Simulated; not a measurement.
`C[O][In]([CH3])[SH]` + `F[SiH](F)Cl` → `C[O][In]([CH3])[Cl]` + `F[SiH](F)S`  (redistribution)

Computed with an electronic-structure code on PBE0-D4/def2-TZVP structures; ΔE is electronic, products minus reactants. CCSD(T)/CBS adds triple-zeta CCSD(T) − MP2 to the extrapolated MP2 energy (def2 sets, frozen cores). DFT in def2-TZVPP. B3LYP here is the variant with VWN-RPA as its local correlation; programs differ in this. Elements past krypton have def2 core potentials. For In outer-core shells are correlated without core-valence functions, which leaves a few kJ/mol of doubt a bond. One conformer a species, not always the lowest.

`C[O][In]([CH3])[SH]`:

Cartesian coordinates in Å:
```
C -0.760 -0.567 -1.849
O -0.217 0.608 -1.322
In 0.420 0.775 0.556
C 0.323 -0.887 1.893
S 1.197 2.999 0.841
H -0.766 -1.414 -1.145
H -0.193 -0.887 -2.733
H -1.799 -0.404 -2.165
H 0.909 -0.684 2.788
H 0.710 -1.776 1.395
H -0.716 -1.063 2.174
H 0.890 3.299 -0.433
```

`F[SiH](F)Cl`:

Z-matrix (Å, degrees):
```
Si
F 1 1.577
Cl 1 2.018 2 109.0
F 1 1.577 2 107.6 3 118.1
H 1 1.465 2 109.8 3 -122.4
```

`C[O][In]([CH3])[Cl]`:

Cartesian coordinates in Å:
```
C -2.039 -0.934 0.844
O -0.989 -0.001 0.855
In 0.507 0.007 -0.426
C 2.114 1.391 -0.464
Cl 0.263 -1.765 -1.938
H -2.080 -1.458 1.806
H -1.945 -1.689 0.054
H -2.996 -0.417 0.701
H 2.085 1.940 -1.404
H 3.054 0.844 -0.400
H 2.026 2.081 0.373
```

`F[SiH](F)S`:

Cartesian coordinates in Å:
```
F -0.036 1.497 0.807
Si 0.282 0.347 -0.237
F 1.663 -0.273 0.232
S -1.241 -1.105 -0.263
H 0.428 0.924 -1.581
H -1.096 -1.391 1.044
```

```
             level  ΔE (kcal/mol)  difference from CCSD(T)/CBS
            PBE-D4            1.1                         -0.6
         r2SCAN-D4            1.5                         -0.2
          B3LYP-D4            1.0                         -0.7
            B2PLYP            1.5                         -0.2
               PBE            1.1                         -0.6
              PBE0            1.2                         -0.5
             B3LYP            1.1                         -0.6
     HF/def2-TZVPP            0.5                         -1.2
    MP2/def2-TZVPP            2.5                          0.8
SCS-MP2/def2-TZVPP            2.1                          0.4
   CCSD/def2-TZVPP            1.9                          0.2
CCSD(T)/def2-TZVPP            2.0                          0.3
     HF/def2-QZVPP            0.5                         -1.2
    MP2/def2-QZVPP            2.3                          0.6
      HF/CBS(def2)            0.5                         -1.2
    CCSD/CBS(def2)            1.5                         -0.2
       CCSD(T)/CBS            1.7                            0
```

Largest T1 diagnostic among the species: 0.015.

In def2-TZVPP, CCSD(T) changes the Hartree–Fock value by +1.6 kcal/mol (the triples alone add +0.1 kcal/mol) and MP2 changes it by +2.1 kcal/mol.

CCSD(T)/CBS has its own doubt, a few kJ/mol and more with outer-core shells, so smaller differences from it don't rank the levels.

Wall times of runs on species here (5 to 12 atoms): PBE-D4/def2-TZVPP single point (4 runs), 1.8 to 5.5 s each on 2 to 4 threads, plus one NVIDIA H100 GPU for one of the runs; PBE0-D4/def2-TZVPP single point (4 runs), 2.4 to 4.6 s each on 2 to 4 threads, plus one NVIDIA H100 GPU for one of the runs; r2SCAN-D4/def2-TZVPP single point (4 runs), 3.7 to 7 s each on 2 to 4 threads, plus one NVIDIA H100 GPU for one of the runs; MP2/def2-QZVPP single point (4 runs), 5.5 to 23 s each on 2 to 4 threads, plus one NVIDIA H100 GPU for one of the runs; PBE0-D4/def2-TZVP relaxation (4 runs), 19 s to 2.4 min each on 2 to 4 threads, plus one NVIDIA H100 GPU for one of the runs; PBE0-D4/def2-TZVP vibrational analysis (3 runs), 52 to 90 s each on 2 threads, plus one NVIDIA H100 GPU for one of the runs. They ran on AMD EPYC 7R13 or Arm Neoverse V2 (where recorded). Some hosts and some GPUs were shared, so the times are rough. The program was a development build.
